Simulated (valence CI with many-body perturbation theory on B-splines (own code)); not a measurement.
Valence orbitals of Th LVIII

Level of theory: configuration interaction combined with many-body perturbation theory (CI+MBPT): five valence electrons over a frozen Dirac-Fock core [Ar] 3d10, a basis of 11 s, 11 p, 10 d, 8 f, 5 g, 2 h functions for each j, with the one-electron correlation potential Σ1 (screened to all orders), the two-electron term Σ2, the three-electron term Σ3, Breit, model QED; selected single and double excitations, second order for the rest, scaled by the run's own slope (own B-spline code, finite nucleus).

The last digits are not significant, and no measured levels were compared; by estimate large intervals hold to a few tenths of a per cent, small ones and those within an open d or f shell to about a per cent. Among the levels kept, up to 2000 cm⁻¹ of a level comes from second order outside the variational space, and about a tenth of that is noise between levels of different J, which matters for small intervals.

These are the spectroscopic orbitals of the CI (the correlating ones are not listed), shaped by the core and the other valence electrons. h is the expectation value of the core's Dirac-Fock operator, without the valence repulsion; Σ1 is computed up to l = 3 at one energy for each symmetry, that of its lowest orbital but kept below the first core excitation, so for empty shells it is not the orbital's own correlation shift; Breit and QED include the response of the core.

```tsv
Orbital	h (hartree)	Σ1 (cm⁻¹)	Breit (cm⁻¹)	QED (cm⁻¹)	⟨r⟩ (bohr)
4s1/2	-158.71	-16329	33213	25305	0.2989
5s1/2	-95.575	-5977	14902	11698	0.4995
6s1/2	-63.844	-2915	7780	6268	0.7534
7s1/2	-45.654	-1667	4633	3759	1.058
8s1/2	-34.262	-1049	2983	2431	1.415
9s1/2	-26.657	-705	2034	1662	1.823
4p1/2	-153.52	-17758	51884	2933	0.2938
5p1/2	-93.02	-6547	23552	1374	0.4989
6p1/2	-62.419	-3237	12427	749	0.7562
7p1/2	-44.782	-1864	7460	453	1.065
8p1/2	-33.69	-1179	4830	295	1.425
9p1/2	-26.262	-795	3306	203	1.837
4p3/2	-142.88	-14070	27423	4333	0.3176
5p3/2	-87.959	-5603	12728	2055	0.5293
6p3/2	-59.619	-2866	7769	1133	0.7930
7p3/2	-43.072	-1682	4715	691	1.108
8p3/2	-32.57	-1077	3077	453	1.475
9p3/2	-25.489	-732	2119	312	1.893
4d3/2	-135.28	-16831	23227	-926	0.3033
5d3/2	-84.275	-6466	10877	-396	0.5218
6d3/2	-57.567	-3296	5986	-209	0.7912
7d3/2	-41.812	-1932	3653	-124	1.112
8d3/2	-31.741	-1237	2394	-79.9	1.485
4d5/2	-133.06	-15398	14869	161	0.3096
5d5/2	-83.188	-5922	6699	118	0.5295
6d5/2	-56.953	-3021	3713	76.8	0.8005
7d5/2	-41.431	-1773	2245	51.2	1.123
8d5/2	-31.489	-1137	1464	35.3	1.497
4f5/2	-125.12	-16008	10470	-790	0.2772
5f5/2	-79.613	-5193	4414	-370	0.5050
6f5/2	-55.002	-2593	2309	-206	0.7822
7f5/2	-40.244	-1525	1377	-126	1.111
4f7/2	-124.45	-14941	4885	-321	0.2799
5f7/2	-79.245	-4873	2116	-136	0.5082
6f7/2	-54.784	-2448	1147	-72.1	0.7859
7f7/2	-40.106	-1445	693	-43.3	1.115
5g7/2	-77.278		543	-98.4	0.4594
6g7/2	-53.685		436	-66.5	0.7405
7g7/2	-39.429		303	-44.9	1.073
5g9/2	-77.118		65.9	8.0	0.4610
6g9/2	-53.591		55.0	-4.2	0.7423
7g9/2	-39.369		35.6	-5.4	1.075
6h9/2	-53.341				0.6666
6h11/2	-53.282				0.6678
```

Among the shells of the start configuration 4s2 4p3, Σ1 is largest in size for 4p1/2, where it is 0.053 % of h.

Lowest root of each symmetry, sizes in configuration state functions:

```
   J  Parity  Roots  Reference  Variational  Second order  Change by selected CI (cm⁻¹)  Change by second order (cm⁻¹)
 1/2    even     14         64        31998       1064137                        -15047                           -331
 3/2    even     22        107        31999       2397625                        -15107                           -611
 5/2    even     22        118        31989       3189710                        -15316                           -837
 7/2    even     16         96        31989       3239776                        -14099                          -1361
 9/2    even     10         67        31999       2826189                        -14250                          -1117
11/2    even      3         31        32000       2408871                        -26608                           -521
 1/2     odd     17         92        31995       1036033                        -12096                           -374
 3/2     odd     29        158        31998       2130807                        -11095                           -553
 5/2     odd     27        180        31985       2590364                         -9729                          -1026
 7/2     odd     21        166        32000       3084497                        -27650                          -1217
 9/2     odd     11        122        32000       2371679                        -18112                           -867
11/2     odd      3         74        31997       1869913                        -24176                           -500
```

The calculation behind this took 5.2 min (wall time) on one thread of Arm Neoverse V1. The host was shared with other jobs, which can slow a run.
